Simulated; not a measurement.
Reactions of FGaH$_{4}$OSi, SMILES `[F][GaH][O][SiH3]`.

Program: an electronic-structure code. Geometries: PBE0-D4/def2-TZVP. ΔE: electronic, gas phase. CBS: MP2 limit from def2 TZ/QZ plus the TZ coupled-cluster correction, frozen cores. This one scheme is used for every species. Functionals use def2-TZVPP. B3LYP here is the variant with VWN-RPA as its local correlation; programs differ in this. For Br, Ga, Se outer-core shells are correlated without core-valence functions, which leaves a few kJ/mol of doubt a bond. Scalar relativity is left out up to krypton. Each species was taken in one conformer, which may not be the lowest. Close contacts that the SMILES don't draw, and that count in the energies: S···Ga 2.77 Å in `[F][GaH][CH2]S`.

```csv
reaction,CCSD(T)/CBS(def2) (eV)
`[F][GaH][O][SiH3]` + `NC[SeH]` → `NC[Se][SiH3]` + `[OH][GaH][F]`,?
`[F][GaH][O][SiH3]` + `[F][GaH][Br]` → `[F][GaH][F]` + `[SiH3][O][GaH][Br]`,-0.01
`[F][GaH][O][SiH3]` + HBr → `[SiH3][O][GaH][Br]` + H–F,-0.49
`[F][GaH][O][SiH3]` + `BN` → `B[NH][GaH][F]` + silanol,0.40
`[F][GaH][O][SiH3]` + `[NH2][Al]([NH2])[OH]` → `[NH2][Al]([NH2])[O][SiH3]` + `[OH][GaH][F]`,-0.10
`[F][GaH][O][SiH3]` + H₂S → `[SiH3][O][GaH][SH]` + H–F,-0.09
`[F][GaH][O][SiH3]` + `BrC1BO1` → `[SiH3][O][GaH][Br]` + `FC1BO1`,-0.30
`[F][GaH][O][SiH3]` + `NCCS` → `[F][GaH][CH2]S` + `NCO[SiH3]`,1.18
`[F][GaH][O][SiH3]` + H₂S → `[F][GaH][SH]` + silanol,?
`[F][GaH][O][SiH3]` → `[OH][GaH][F]` + `[SiH2]`,?
```

Problem. Fill in the missing values. (Estimate.)

Solution. The calculation gave: `[F][GaH][O][SiH3]` + `NC[SeH]` → `NC[Se][SiH3]` + `[OH][GaH][F]`: +0.34 eV; `[F][GaH][O][SiH3]` + H₂S → `[F][GaH][SH]` + silanol: -0.15 eV; `[F][GaH][O][SiH3]` → `[OH][GaH][F]` + `[SiH2]`: +3.52 eV.

Largest T1 diagnostic: 0.016, for `FC1BO1`.

Wall-clock times of runs on species here (2 to 12 atoms): PBE0-D4/def2-TZVPP single point (23 runs), 0.15 to 4.5 s each on 2 to 4 threads; PBE0-D4/def2-TZVP vibrational analysis (23 runs), 0.9 s to 2.8 min each on 2 to 4 threads, plus one NVIDIA H100 GPU for 2 of the runs. They ran on various AMD EPYC and Arm Neoverse processors (where recorded). Some hosts and some GPUs were shared, so the times are rough. The program was a development build.
